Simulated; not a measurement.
Ideal-gas functions of `[SiH3][SiH2]Br` at 500 K and 1 bar, from a frequency run at PBE0-D4/def2-TZVP.

Molar mass 141.12 g/mol, point group Cs (symmetry number 1), electronic degeneracy 1, moments of inertia 54.211, 335.418, 377.798 u Å². Harmonic wavenumbers (cm⁻¹, unscaled): 98, 104, 349, 379, 460, 511, 573, 687, 779, 870, 930, 933, 941, 2215, 2226, 2233, 2233, 2243.

Use S(trans) = R[1.5 ln M + 2.5 ln T − 1.1517]; rotational temperatures θ = 24.2544 K / I; S(rot) = R[ln(√π/σ · √(T³/θAθBθC)) + 1.5]; for each mode x = 1.438777 ν̃/T, S = R[x/(eˣ − 1) − ln(1 − e⁻ˣ)] and H = RT x/(eˣ − 1); 1 cm⁻¹ = 0.0119627 kJ/mol; R = 8.31446 J/(mol·K).

Q: By hand: the entropy, in J/(mol·K).

A: Translation 181.3. Rotation: θ = 0.4474, 0.0723, 0.0642 K, giving 120.4. Vibration, mode by mode: 18.87, 18.38, 8.62, 7.99, 6.56, 5.82, 5.04, 3.88, 3.15, 2.56, 2.24, 2.22, 2.18, 0.10, 0.10, 0.10, 0.10, 0.10, in all 88.0. Electronic 0.0. Sum 389.7 J/(mol·K).

Q: By hand: H − E and G − E in kJ/mol, counted from the electronic energy.

A: Zero-point energy ½ × 18764 × 0.0119627 = 112.2; thermal vibration 23.3; translation, rotation and pV give 4 RT = 16.6. H − E = 152.1 kJ/mol, and G − E = 152.1 − 500 × 389.7/1000 = -42.8 kJ/mol.

Vibration gives 23 % of the entropy, 37.2 J/(mol·K) of it from the modes under 150 cm⁻¹: soft modes count most, and the harmonic formula is weakest for them.

Wall times of runs on this molecule (8 atoms): PBE0-D4/def2-TZVP relaxation, 21 s; PBE0-D4/def2-TZVP vibrational analysis, 2.9 min. They ran on 2 threads (processor not recorded). The program was a development build.
